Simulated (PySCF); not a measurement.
Compound: C₃H₃Br.
SMILES with atom numbers: `[CH2:1]=[C:2]=[CH:3][Br:4]` (hydrogens: H5, H6 on C1; H7 on C3)

Method: PySCF, PBE0-D3(BJ)/def2-SVP geometry optimisation, gas phase; density fitting, grid level 1; the optimiser is geomeTRIC in internal coordinates, started from a GFN2-xTB structure with every atom displaced at random (about 0.01 Å).

Step 0: E = -73181.4597 eV
```
atom  x, y, z in Å  |  force x, y, z in eV/Å
C1     -1.3305   -0.0029    0.2123   -3.403   0.181   0.071
C2     -0.0766   -0.1028    0.0711    1.379  -0.011  -0.210
C3      1.1887   -0.1890   -0.0844    2.530   0.343  -0.591
Br4     2.2318    1.0987   -1.1189   -0.591  -0.555   0.450
H5     -2.0405   -0.4602   -0.4944    0.177  -0.023   0.061
H6     -1.7940    0.5737    1.0150    0.047   0.076   0.212
H7      1.8448   -0.9547    0.3382   -0.138  -0.010   0.007
```

Step 1: E = -73181.5117 eV
```
atom  x, y, z in Å  |  force x, y, z in eV/Å
C1     -1.3486    0.0282    0.1972    0.408   0.024   0.382
C2     -0.0437   -0.0783    0.1245   -0.180   0.014   0.217
C3      1.2568   -0.1451    0.0016   -0.512  -0.374  -0.491
Br4     2.1094    1.0343   -1.1892    0.394   0.304   0.024
H5     -1.9771   -0.3996   -0.5814   -0.191  -0.183  -0.113
H6     -1.8388    0.5132    1.0525    0.046   0.091  -0.178
H7      1.8657   -0.9900    0.3337    0.035   0.124   0.159
```

Step 2: E = -73181.5442 eV
```
atom  x, y, z in Å  |  force x, y, z in eV/Å
C1     -1.3598    0.0165    0.2067    0.162  -0.011   0.248
C2     -0.0570   -0.0659    0.1135    0.060   0.258  -0.090
C3      1.2411   -0.1212   -0.0317   -0.204  -0.481  -0.346
Br4     2.2079    1.0259   -1.1787    0.013   0.185   0.152
H5     -2.0016   -0.4285   -0.5574   -0.079  -0.117  -0.015
H6     -1.8412    0.5035    1.0634    0.002   0.089  -0.105
H7      1.8344   -0.9676    0.3229    0.045   0.078   0.157
```

**Question.** Estimate the geometry and energy of step 3. (The exact step hangs on the optimiser's Hessian estimate; all steps are aligned on step 2, rigid shifts and turns removed.)

**Answer.** E = -73181.5844 eV, largest force 0.159 eV/Å
```
atom  x, y, z in Å  |  force x, y, z in eV/Å
C1     -1.3563    0.0150    0.2042    0.047  -0.031   0.073
C2     -0.0575   -0.0787    0.0831   -0.026   0.003  -0.023
C3      1.2356   -0.1655   -0.0728   -0.091  -0.096  -0.089
Br4     2.1944    1.0703   -1.1303    0.086   0.055   0.025
H5     -2.0245   -0.4586   -0.5234   -0.008  -0.016   0.012
H6     -1.8140    0.5548    1.0405   -0.001   0.032  -0.025
H7      1.8461   -0.9745    0.3376   -0.007   0.053   0.028
```

The energy changes by -0.0403 eV. The first-order estimate −F·Δx gives -0.0656 eV and the mean of the old and new forces, exact on a quadratic surface, -0.0402 eV. The step makes an angle of 52° with the force vector and moves no atom by more than 0.067 Å.

The cost below is that of the whole optimisation. On one thread, Arm Neoverse V1 (aarch64), no GPU (shared host), this took 17 s and 0.37 GiB of memory at its peak.
